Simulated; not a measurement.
Molecule: SrF2, charge 0, multiplicity 1. 
Coordinates optimised at B3LYP-D3(BJ)/def2-TZVP:
```xyz
3

Sr     0.2145    -0.1109    -0.1638
F     -0.6824     1.6736    -0.9291
F     -0.2233    -1.2053     1.6209
```

Property: vertical ionisation energy (to the doublet state of charge +1; each state is the SCF solution reached for its spin; for the doublet T1 is 0.050), in eV. Correlated levels leave the core frozen; radicals and triplets are spin-unrestricted; no spin-orbit term is included. Frozen are the shells of the preceding noble gas and the d and f shells that filled before the atom's block. The outer core of K, Ca and their heavier congeners is not correlated, a term that matters for these elements. Elements after Kr use the def2 effective core potentials (scalar-relativistic). Basis-set limits of correlation are two-point, X^-3; Hartree-Fock from the larger set. [CCSD(T)-MP2]/basis is that difference in the basis named.

```tsv
level	program	vertical ionisation energy (eV)
HF/def2-TZVPPD	unnamed code	9.97
RI-HF/def2-QZVPPD	unnamed code	9.98
SVWN5/def2-TZVPD	unnamed code	(withheld)
PBE/def2-TZVPD	unnamed code	(withheld)
B3LYP/def2-TZVPD	unnamed code	10.91
BHLYP/def2-TZVPD	unnamed code	(withheld)
CAM-B3LYP/def2-TZVPD	unnamed code	11.35
wB97M-V/def2-TZVPD	unnamed code	11.41
B2PLYP/def2-TZVPD	unnamed code	11.24
RI-MP2/def2-TZVPPD	unnamed code	12.13
RI-MP2/CBS(def2-TZVPPD,def2-QZVPPD)	unnamed code	(withheld)
CCSD/def2-TZVPPD	unnamed code	11.70
CCSD(T)/def2-SVPD	unnamed code	11.70
RI-MP2/CBS(def2-TZVPPD,def2-QZVPPD)+[CCSD(T)-MP2]/def2-TZVPPD	unnamed code	11.96
```

**Question.** Fill in the missing entries.

**Answer.** 
- SVWN5/def2-TZVPD, vertical ionisation energy (eV): 10.79
- PBE/def2-TZVPD, vertical ionisation energy (eV): 10.42
- BHLYP/def2-TZVPD, vertical ionisation energy (eV): 11.28
- RI-MP2/CBS(def2-TZVPPD,def2-QZVPPD), vertical ionisation energy (eV): 12.31
